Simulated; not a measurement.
Program: an electronic-structure code.

input.yaml

```yaml
crystal:
  periodic: [false, false, false]
  atoms:
    - { symbol: O, position_ang: [-1.641423, 0.122327, -1.386475] }
    - { symbol: C, position_ang: [-1.025709, 0.519887, -0.384008] }
    - { symbol: C, position_ang: [0.194932, 0.023084, 0.205245] }
    - { symbol: Si, position_ang: [1.163862, -1.383552, -0.424225] }
    - { symbol: H, position_ang: [-1.464991, 1.419973, 0.188428] }
    - { symbol: H, position_ang: [0.495835, 0.596699, 1.106608] }
    - { symbol: H, position_ang: [2.277493, -1.298419, 0.694417] }
total_charge: -1
basis:
  gaussian: { orbitals: def2-SVP }
hamiltonian:
  xc: pbe
neb:
  order_check: false
  images: 0
  f_tol: 0.03
  max_iterations: 8
  final_atoms:
    - { symbol: O, position_ang: [-1.38743097, 0.5322343, -1.03032913] }
    - { symbol: C, position_ang: [-0.88789991, 0.76853883, 0.24477682] }
    - { symbol: C, position_ang: [0.39694326, 0.19114637, 0.39749876] }
    - { symbol: Si, position_ang: [0.94558508, -1.39015386, -0.37227624] }
    - { symbol: H, position_ang: [-2.30932747, 0.83519813, -0.9679998] }
    - { symbol: H, position_ang: [0.94593633, 0.5761491, 1.28397658] }
    - { symbol: H, position_ang: [2.29619268, -1.51311386, 0.444343] }
  initial_path:
    images:
      - { positions_ang: [[-1.641423, 0.122327, -1.386475], [-1.025709, 0.519887, -0.384008], [0.194932, 0.023084, 0.205245], [1.163862, -1.383552, -0.424225], [-1.464991, 1.419973, 0.188428], [0.495835, 0.596699, 1.106608], [2.277493, -1.298419, 0.694417]] }
      - { positions_ang: [[-1.61474882, 0.15594155, -1.32504997], [-0.98993403, 0.54613749, -0.32233083], [0.21683866, 0.04322809, 0.24684889], [1.14436772, -1.36760582, -0.42548922], [-1.58577863, 1.37504494, 0.02838659], [0.54148908, 0.59572333, 1.14720293], [2.28776501, -1.34847057, 0.65042161]] }
      - { positions_ang: [[-1.58807464, 0.18955609, -1.26362494], [-0.95415905, 0.57238799, -0.26065365], [0.23874533, 0.06337218, 0.28845278], [1.12487345, -1.35165965, -0.42675344], [-1.70656627, 1.33011687, -0.13165482], [0.58714316, 0.59474766, 1.18779787], [2.29803702, -1.39852215, 0.60642622]] }
      - { positions_ang: [[-1.56140045, 0.22317064, -1.20219992], [-0.91838408, 0.59863848, -0.19897648], [0.26065199, 0.08351627, 0.33005667], [1.10537917, -1.33571347, -0.42801766], [-1.8273539, 1.28518881, -0.29169624], [0.63279724, 0.59377199, 1.2283928], [2.30830903, -1.44857372, 0.56243083]] }
      - { positions_ang: [[-1.53472627, 0.25678519, -1.14077489], [-0.8826091, 0.62488897, -0.13729931], [0.28255866, 0.10366036, 0.37166056], [1.08588489, -1.31976729, -0.42928189], [-1.94814154, 1.24026075, -0.45173765], [0.67845132, 0.59279632, 1.26898774], [2.31858104, -1.4986253, 0.51843544]] }
      - { positions_ang: [[-1.49790245, 0.32564746, -1.11316345], [-0.8839318, 0.66080144, -0.04178027], [0.31115481, 0.12553187, 0.37812011], [1.05080994, -1.33736393, -0.41503048], [-2.03843802, 1.13899509, -0.58080319], [0.74532257, 0.58863451, 1.27273495], [2.31298395, -1.50224744, 0.49991233]] }
      - { positions_ang: [[-1.46107862, 0.39450974, -1.08555201], [-0.88525451, 0.6967139, 0.05373876], [0.33975096, 0.14740337, 0.38457966], [1.01573499, -1.35496058, -0.40077906], [-2.12873451, 1.03772944, -0.70986872], [0.81219382, 0.58447271, 1.27648216], [2.30738686, -1.50586958, 0.48138922]] }
      - { positions_ang: [[-1.42425479, 0.46337202, -1.05794057], [-0.88657721, 0.73262636, 0.14925779], [0.36834711, 0.16927487, 0.39103921], [0.98066004, -1.37255722, -0.38652765], [-2.21903099, 0.93646378, -0.83893426], [0.87906508, 0.5803109, 1.28022937], [2.30178977, -1.50949172, 0.46286611]] }
      - { positions_ang: [[-1.38743097, 0.5322343, -1.03032913], [-0.88789991, 0.76853883, 0.24477682], [0.39694326, 0.19114637, 0.39749876], [0.94558508, -1.39015386, -0.37227624], [-2.30932747, 0.83519813, -0.9679998], [0.94593633, 0.5761491, 1.28397658], [2.29619268, -1.51311386, 0.444343]] }
```

Command:

```bash
$ dft run input.yaml --threads 1 --pin off --max-ram 2048MiB --backend cpu --events-out ev --progress --plain --runs-dir out
```

Q: Does this input run?

A: The input was rejected before any iteration.

```
Error: 2 input errors — fix all and re-run
  1. invalid value for `neb.images`: must be ≥ 1; got 0
  2. invalid value for `neb.initial_path`: its number of entries is 9 where neb.images is 0 — a listed band holds both endpoints and every movable image in path order, neb.images + 2 = 2 entries, and is never re-spaced: set neb.images to 7, or list 2 entries
```

Run time: the PBE/def2-SVP path search behind this (7 atoms in its input) lasted 0.02 s of wall time on one thread of Arm Neoverse V2. The host was shared, so the time is rough. The program was a development build.
